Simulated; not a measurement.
The mean radii <r> (bohr) of the occupied orbitals of an atom or ion are listed with their occupations. Method: scalar-relativistic Kohn-Sham, BLYP, spin-unpolarised, spherical densities, point nucleus; computed with a radial shooting solver on a logarithmic mesh with Libxc functionals.

| orbital | occ. | <r> |
|---|---|---|
| 1s | 2 | 0.01236 |
| 2s | 2 | 0.05189 |
| 2p | 6 | 0.04935 |
| 3s | 2 | 0.1341 |
| 3p | 6 | 0.1400 |
| 3d | 10 | 0.1278 |
| 4s | 2 | 0.2886 |
| 4p | 6 | 0.3140 |
| 4d | 10 | 0.3247 |
| 4f | 14 | 0.3156 |
| 5s | 2 | 0.5886 |
| 5p | 6 | 0.6670 |
| 5d | 10 | 0.7732 |
| 6s | 2 | 1.301 |
| 6p | 6 | 1.657 |
| 5f | 10 | 1.196 |
| 7s | 1 | 3.571 |

Name the element and its charge.

Answer. Z = 98, californium, charge +1: Cf+ in [Rn] 5f10 7s1. The 1s radius gives Z: for a bare nucleus <r> = (2 gamma + 1)/(2Z) with gamma = sqrt(1 - (Z/c)^2), 0.01223 bohr for Z = 98, and screening makes it slightly larger (0.01236 here). The occupations add up to 97, and the charge is Z minus that.

Timing: the calculation behind this took 0.2 s (wall time) on one thread (processor not recorded).
